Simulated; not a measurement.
The cluster Ge₂C₄: single points at one geometry.

```yaml
crystal:
  periodic: [false, false, false]
  atoms:
    - {symbol: Ge, position_ang: [-1.105535, 1.474236, -0.692348]}
    - {symbol: Ge, position_ang: [1.866614, -0.604995, 0.156867]}
    - {symbol: C, position_ang: [-0.092368, -1.143642, 0.200762]}
    - {symbol: C, position_ang: [-1.007704, -0.112754, 0.573154]}
    - {symbol: C, position_ang: [-0.000259, -0.127219, -0.881309]}
    - {symbol: C, position_ang: [0.339252, 0.514374, 0.642873]}
basis:
  gaussian: {orbitals: def2-TZVPP, initial_orbitals: start.molden}
correlation: {method: ccsd_t}
scf: {omitted_lower_state_checks: [starts]}
output: {orbitals: {seedname: orbitals}}
```

The file start.molden holds the orbitals of an earlier run on this structure, at another level or in another basis.

```sh
$ dft run in.yaml --threads 4 --pin off --events-out ev --progress --plain --max-ram 4787MiB
```

Output, abridged:

```
Functional definition: HF
1442 factors; integrals over basis functions are off by at most 1.2e-3 eV
mean field evaluation 1: about -117060.8239 eV, gradient 3.7e1 eV
mean field evaluation 2: about -117062.0007 eV, gradient 1.5e0 eV
mean field evaluation 4: about -117062.4735 eV, gradient 1.8e0 eV
mean field evaluation 8: about -117062.4807 eV, gradient 2.9e-4 eV
mean field -117062.48068759 eV, -4301.9668174696 hartree, gradient 4.6e-6 eV, S^2 0.000000; 0 other end points of the search recorded, 0 dependent functions left out
22 core orbitals not correlated: weight in the atoms' cores, before any rotation towards them, 1.000 or more for the frozen orbitals, at most 0.000 for the correlated occupied ones
reference -117062.48068759 eV, -4301.9668174696 hartree; 22, 22 occupied and 176, 176 virtual orbitals, 1442 factors
second order -30.05804702 eV of doubles, -0.00000000 eV of singles
cycle   1  -27.39689828 eV  change     2.7e0 eV  update   2.0e-1
cycle   2  -28.78648114 eV  change    -1.4e0 eV  update   7.0e-2
cycle   3  -28.97995368 eV  change   -1.9e-1 eV  update   2.6e-2
cycle   4  -28.94205078 eV  change    3.8e-2 eV  update   8.2e-3
cycle   5  -28.94401772 eV  change   -2.0e-3 eV  update   4.6e-3
cycle   6  -28.94591631 eV  change   -1.9e-3 eV  update   1.5e-3
cycle   7  -28.94436483 eV  change    1.6e-3 eV  update   6.0e-4
cycle   8  -28.94452661 eV  change   -1.6e-4 eV  update   2.3e-4
cycle   9  -28.94469139 eV  change   -1.6e-4 eV  update   8.9e-5
cycle  10  -28.94461319 eV  change    7.8e-5 eV  update   3.7e-5
cycle  11  -28.94461950 eV  change   -6.3e-6 eV  update   1.4e-5
perturbative correction -1.99142205 eV, -0.0731834104 hartree
Total energy: -117093.41672914 eV, -4303.1036960272 hartree
Checks for a lower state left out: starts
```

It took 3.2 min on 4 threads of Arm Neoverse V2 on a shared host, peak host memory 3.5 GiB.

The first input with `gaussian: {orbitals: def2-TZVP, initial_orbitals: start.molden}`, `hamiltonian: {xc: pbe, dispersion: d4}`, `output: {forces: true, orbitals: {seedname: orbitals}}` and without the key `correlation` (abridged; 3.2 s):

```
Functional definition: PBE
mean field -117156.93857910 eV, -4305.4380809569 hartree, gradient 1.9e-5 eV, S^2 0.000000
Total energy: -117157.17843795 eV, -4305.4468956071 hartree
Atom 0 force    -0.155164     0.294264    -0.091763 eV/Å
Atom 1 force     0.330582    -0.093997    -0.031532 eV/Å
Atom 2 force    -0.047658    -0.500183     0.142075 eV/Å
Atom 3 force    -0.466218    -0.086515     0.219492 eV/Å
Atom 4 force     0.125401    -0.024315    -0.534609 eV/Å
Atom 5 force     0.213057     0.410746     0.296336 eV/Å
Dipole moment:     0.179816     0.205400    -0.126548 e Å
Checks for a lower state left out: starts
```

As the first input, with `gaussian: {orbitals: def2-TZVP, initial_orbitals: start.molden}`, `hamiltonian: {xc: {name: B3LYP}, dispersion: d4}` and without the key `correlation` (abridged; 4.5 s):

```
Functional definition: B3LYP
mean field -117180.61255631 eV, -4306.3080835726 hartree, gradient 2.7e-5 eV, S^2 0.000000
Total energy: -117181.01398994 eV, -4306.3228359861 hartree
Checks for a lower state left out: starts
```

As the first input, with `gaussian: {orbitals: def2-TZVP, initial_orbitals: start.molden}`, `hamiltonian: {xc: r2scan, dispersion: d4}` and without the key `correlation` (abridged; 7 s):

```
Functional definition: r2SCAN
mean field -117175.91630023 eV, -4306.1354993446 hartree, gradient 1.6e-5 eV, S^2 0.000000
Total energy: -117175.96409986 eV, -4306.1372559489 hartree
Checks for a lower state left out: starts
```

First input, but with `gaussian: {orbitals: def2-TZVP, initial_orbitals: start.molden}`, `hamiltonian: {xc: pbe0, dispersion: d4}` and without the key `correlation` (abridged; 4.7 s):

```
Functional definition: PBE0
mean field -117159.50344767 eV, -4305.5323381384 hartree, gradient 2.3e-5 eV, S^2 0.000000
Total energy: -117159.70412173 eV, -4305.5397127739 hartree
Checks for a lower state left out: starts
```

First input, but with `gaussian: {orbitals: def2-TZVP, initial_orbitals: start.molden}`, `hamiltonian: {xc: {name: r2SCAN0}, dispersion: d4}` and without the key `correlation` (abridged; 8.5 s):

```
Functional definition: r2SCAN0
mean field -117174.06912770 eV, -4306.0676170062 hartree, gradient 1.7e-5 eV, S^2 0.000000
Total energy: -117174.12921773 eV, -4306.0698252744 hartree
Checks for a lower state left out: starts
```

Geometry: r2SCAN-D4/def2-SVP.

B3LYP takes the VWN-RPA correlation. Correlated methods freeze 22 core orbitals; core or outer-core shells of Ge are correlated, in sets that lack core-valence functions. Another isomer (singlet) lies 0.70 eV lower at PBE0-D4/def2-TZVP; other spin states weren't run for this one.
